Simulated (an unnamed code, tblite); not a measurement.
Removing and adding an electron: trans-Ge(NCMe)2Cl4 (C₄H₆Cl₄GeN₂). The state is a singlet with charge 0. Geometry: PBE-D4/def2-SVP. The unnamed code, gas phase; energy differences of separate SCF runs; the oxidised species was run as a doublet alone; the reduced species was run as a doublet alone.

Cartesian coordinates in Å:
```
Ge 0.008 -0.002 0.007
N -0.233 1.948 0.822
C -0.383 3.023 1.242
C -0.568 4.361 1.765
H 0.301 4.995 1.499
H -0.665 4.326 2.868
H -1.486 4.810 1.337
N 0.246 -1.951 -0.811
C 0.385 -3.023 -1.240
C 0.557 -4.358 -1.775
H -0.370 -4.947 -1.630
H 1.393 -4.868 -1.255
H 0.785 -4.305 -2.858
Cl 1.894 -0.278 1.206
Cl -1.881 0.277 -1.189
Cl 1.214 0.858 -1.690
Cl -1.196 -0.866 1.702
```

The xTB rows come from tblite. HOMO above LUMO, or a gap near zero within one spin, warns that the state may not be the lowest or that an electron is smeared out.

(1) Estimate orbital energies and vertical ionisation energies and electron affinities at: GFN1-xTB; GFN2-xTB; PBE-D4/def2-TZVP; B97M-V/def2-TZVP; PBE0-D4/def2-TZVP.

## Answers

(1) 
```csv
level,−HOMO (eV),vertical IE (eV),−LUMO (eV),vertical EA (eV),HOMO–LUMO gap (eV),IE − EA (eV),remarks
GFN1-xTB,11.49,13.47,7.47,5.17,4.01,8.30,–
GFN2-xTB,10.44,12.69,7.52,5.34,2.92,7.35,–
PBE-D4/def2-TZVP,5.51,8.00,2.45,0.17,3.06,7.83,"HOMO above zero (-1 doublet), gap within one spin near zero (-1 doublet)"
B97M-V/def2-TZVP,5.94,8.36,2.22,-0.04,3.72,8.40,"HOMO above zero (-1 doublet), gap within one spin near zero (-1 doublet)"
PBE0-D4/def2-TZVP,6.88,8.60,1.54,0.03,5.34,8.57,HOMO above zero (-1 doublet)
```

   A HOMO above zero means that the electron is unbound at that level or that self-interaction error raises the level; the energy of removing that electron tells which. Raw xTB energy differences between charge states are shifted by several eV; the methods need an empirical correction for them. Sets without diffuse functions give affinities that are too small. A negative affinity means that the extra electron isn't bound; its size then hangs on the basis.

Wall-clock times with 17 atoms in the input: PBE-D4/def2-TZVP single point in the unnamed code (3 runs), 10 to 55 s each on 4 threads; PBE0-D4/def2-TZVP single point in the unnamed code (3 runs), 42 to 65 s each on 4 threads; B97M-V/def2-TZVP single point in the unnamed code (3 runs), 41 s to 3.9 min each on 4 threads. They ran on Arm Neoverse V1. The times give a sense of scale, and aren't a controlled comparison. The hosts were shared with other jobs. The unnamed code was a development build.
